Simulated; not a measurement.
Values are calculated unless marked as measured or tabulated.
Problem. Valence configurations of Ts I (all share [Rn]). Code: a radial shooting solver on a logarithmic mesh with Libxc functionals. Model: Dirac Kohn-Sham, BLYP, spin-unpolarised, spherical densities, finite nucleus; open shells are shared between the two j in proportion to 2j + 1; Fermi nuclear charge, rms radius 6.13 fm (estimated from 0.836 A^(1/3) + 0.57 fm). Order these by energy: 5f14 6d10 7s1 7p6; 5f14 6d9.5 7s2 7p5.5; 5f14 6d9.5 7s1.5 7p6; 5f14 6d9 7s2 7p6; 5f13 6d10 7s2 7p6; 5f14 6d10 7s1.5 7p5.5; 5f14 6d10 7s2 7p5; 5f13.5 6d10 7s2 7p5.5.

Solution. From the lowest, in eV above it: 5f14 6d10 7s2 7p5 0.000; 5f14 6d10 7s1.5 7p5.5 8.339; 5f14 6d9.5 7s2 7p5.5 11.723; 5f14 6d10 7s1 7p6 16.820; 5f14 6d9.5 7s1.5 7p6 20.321; 5f14 6d9 7s2 7p6 24.012; 5f13.5 6d10 7s2 7p5.5 66.234; 5f13 6d10 7s2 7p6 135.27. A standard periodic table (an extrapolation for this element) lists [Rn] 5f14 6d10 7s2 7p5 as the ground configuration; this level of theory agrees among the configurations tried. The energies are those of spherical spin-averaged densities, not of single terms.

Timing: 8 timed runs behind this took 0.27 to 0.28 s of wall time each (median 0.28 s), on one thread (processor not recorded).
